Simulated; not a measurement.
Consider the formal exchange of groups at the Si–B bond: `FB([SiH3])C[SiH3]` + `[SiH3]C=[Se]` → `[SiH3]C([SiH3])=[Se]` + `FBC[SiH3]`.

Computed with an electronic-structure code on PBE0-D4/def2-TZVP structures; ΔE is electronic, products minus reactants. CBS: MP2 limit from def2 TZ/QZ plus the TZ coupled-cluster correction, frozen cores. Functionals use def2-TZVPP. B3LYP here is the variant with VWN-RPA as its local correlation; programs differ in this. For Se outer-core shells are correlated without core-valence functions, which leaves a few kJ/mol of doubt a bond. Scalar relativity is left out up to krypton. One conformer a species, not always the lowest.

```csv
level,ΔE (kJ/mol),difference from CCSD(T)/CBS
revPBE-D4,-21.3,9.7
B97M-V,-23.2,7.8
r2SCANh-D4,-26.7,4.3
BHLYP-D4,-32.6,-1.6
CAM-B3LYP-D4,-27.2,3.8
ωB97M-V,-29.9,1.1
PBE,-18.9,12.1
PBE0,-22.0,9.0
B3LYP,-24.8,6.2
r2SCANh,-26.5,4.5
r2SCAN0,-27.4,3.6
HF/def2-SVP,-31.0,0.0
CCSD/def2-SVP,-25.8,5.2
MP2/def2-TZVPP,-39.6,-8.6
HF/def2-QZVPP,-32.4,-1.4
MP2/CBS(def2),-41.6,-10.6
CCSD(T)/CBS,-31.0,0
```

Largest T1 diagnostic among the species: 0.014.

From PBE to PBE0 (25 % exact exchange), in def2-TZVPP and without D4, ΔE moves by −3.1 kJ/mol. Leaving LDA and LC-ωPBE aside and taking each functional with its dispersion term where it has one, the values, not all of them listed here, spread over 11.9 kJ/mol, from BHLYP-D4 to PBE-D4. The D4 term adds −3.3 kJ/mol with B3LYP and −1.5 kJ/mol with PBE0; it sums over pairs of atoms, weighted by their polarisabilities, and B3LYP, whose exchange is more repulsive, gets the larger term.

CCSD(T)/CBS has its own doubt, a few kJ/mol and more with outer-core shells, so smaller differences from it don't rank the levels.

Wall-clock times of runs on species here (7 to 13 atoms): revPBE-D4/def2-TZVPP single point (4 runs), 2.6 to 3.6 s each on 2 to 4 threads; PBE0-D4/def2-TZVP vibrational analysis (4 runs), 59 s to 3.5 min each on 2 to 4 threads, plus one NVIDIA H100 GPU for one of the runs. They ran on various AMD EPYC, Arm Neoverse and Intel Xeon processors. The hosts and some GPUs were shared, and the program was a development build.
